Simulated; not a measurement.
Born–Oppenheimer molecular dynamics of BFH$_{6}$N$_{2}$O (11 atoms, charge 0, multiplicity 1). It starts at the highest image of a converged band. Of that band: The profile has 3 maxima (images 2, 4, 7) with wells between them (images 3, 6): this band takes more than one step, which may be the mechanism or a detour left from its start path. A vibrational analysis at the climbing image gives one clearly imaginary mode, 680i cm⁻¹: a first-order saddle point.

Method: RKS PBE/def2-SVP.

```
ensemble                      : NVE (velocity Verlet)
time step                     : 0.5 fs
steps asked                   : 200
starting velocities drawn for : 100 K
seed                          : 10762
```

First frame:

```xyz
11
Properties=species:S:1:pos:R:3
B -0.002 0.189 -0.037
O 0.102 -0.445 1.409
H -0.768 -0.880 1.528
N 1.216 -0.006 -0.762
H 2.082 -0.124 -0.234
H 1.367 0.527 -1.619
N -1.323 0.062 -0.635
H -1.984 0.820 -0.452
H -1.353 -0.206 -1.621
F -0.097 1.691 0.924
H -0.025 0.694 1.626
```

Problem. What does the run give?

Solution. The run went to its last step.

```
steps done                                               : 200
time covered                                             : 100 fs
mean temperature over the second half                    : 698 K
spread of the potential energy over the second half      : 11.4 meV per atom
mean potential energy of the second half above the start : -63.2 meV per atom
```

The conserved energy stayed within 0.077 meV per atom of its start (net change 0.042 meV per atom), so the integration is sound. The kinetic energy rose, since the run started high on the potential surface and went downhill. It ends in pieces (BFH4N2 + H2O), so much of that is their flight and rotation, not heat. A run of 0.1 ps of so small a system gives no equilibrium averages. The orbitals stay closed-shell, which can raise the energy where a bond breaks towards radicals; this wasn't checked here.

Problem. What happens to the structure?

Solution. Between its relaxed ends the band would form B1–F10, O2–H11 and break B1–O2, F10–H11. These pairs go: B1–F10 1.79 → 1.44 Å, O2–H11 1.17 → 0.97 Å, B1–O2 1.58 → 3.44 Å, F10–H11 1.22 → 3.79 Å. In the last frame they stand as after the step (other bonds may differ from the relaxed reactants and products). It ends as BFH4N2 + H2O. Pairs count as bonded within 1.25 times the sum of covalent radii (0.12 Å more for H–H). The details hang on the random start.

Problem. How do temperature and energy run in time?

Solution. 
| time (fs) | T (K) | potential energy less start (eV) | conserved less start (meV/atom) |
| --- | --- | --- | --- |
| 0 | 100 | 0.000 | 0.00 |
| 5 | 62 | 0.045 | 0.02 |
| 10 | 86 | 0.017 | 0.02 |
| 15 | 125 | -0.029 | 0.04 |
| 20 | 205 | -0.121 | 0.05 |
| 25 | 355 | -0.297 | 0.05 |
| 30 | 444 | -0.400 | 0.04 |
| 35 | 418 | -0.370 | 0.06 |
| 40 | 463 | -0.421 | 0.04 |
| 45 | 501 | -0.466 | 0.05 |
| 50 | 589 | -0.569 | 0.03 |
| 55 | 547 | -0.520 | 0.04 |
| 60 | 555 | -0.529 | 0.04 |
| 65 | 715 | -0.715 | 0.02 |
| 70 | 805 | -0.820 | 0.01 |
| 75 | 802 | -0.816 | 0.03 |
| 80 | 804 | -0.818 | 0.03 |
| 85 | 775 | -0.785 | 0.04 |
| 90 | 793 | -0.806 | 0.03 |
| 95 | 622 | -0.607 | 0.05 |
| 100 | 536 | -0.507 | 0.04 |

Run time: 2.7 min on 2 threads of Intel(R) Xeon(R) 6975P-C (Granite Rapids), with other jobs on the host, peak memory 0.15 GiB.
